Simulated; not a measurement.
Relaxation of C₂H₅AlO (9 atoms, charge 0, multiplicity 1), to a largest force component of 0.02 eV/Å in at most 40 steps.

Method: RKS BLYP-D4/cc-pVDZ.

```xyz
9
Properties=species:S:1:pos:R:3:forces:R:3
O -1.948 -0.632 0.527 -2.50 -1.64 -0.73
C -1.042 0.012 0.973 0.98 0.72 -1.57
C -0.103 0.707 0.053 2.30 0.53 1.31
Al 1.097 -0.614 -0.952 -1.41 -0.21 0.64
H -0.895 0.050 2.032 0.60 0.29 2.01
H -0.618 1.377 -0.643 -0.20 0.17 -0.39
H 0.649 1.330 0.674 -0.71 -0.28 -0.70
H 0.805 -2.171 -0.752 0.12 0.00 0.07
H 2.145 -0.106 -1.929 0.81 0.43 -0.63
```

Q: Where does it end, and by what steps?

A: The run converged. After 7 steps the energy has fallen by 0.305 eV; O1 moved furthest, 0.22 Å.

| step | energy less start (eV) | largest force component (eV/Å) | accepted |
| --- | --- | --- | --- |
| 0 | 0.0000 | 2.496 | yes |
| 1 | -0.2572 | 0.780 | yes |
| 2 | -0.1636 | 2.067 | no |
| 3 | -0.2892 | 0.467 | yes |
| 4 | -0.3018 | 0.292 | yes |
| 5 | -0.3023 | 0.100 | yes |
| 6 | -0.3046 | 0.045 | yes |
| 7 | -0.3049 | 0.018 | yes |

```xyz
9
Properties=species:S:1:pos:R:3
O -2.110 -0.487 0.520
C -1.071 0.008 0.946
C -0.050 0.701 0.101
Al 1.063 -0.624 -0.925
H -0.799 -0.077 2.045
H -0.545 1.274 -0.716
H 0.605 1.386 0.679
H 0.879 -2.191 -0.692
H 2.116 -0.037 -1.974
```

Whether the end is a true minimum wasn't checked by a vibrational analysis.

Run time: 15 s on 1 thread of Arm Neoverse V1, with other jobs on the host, peak memory 0.11 GiB.
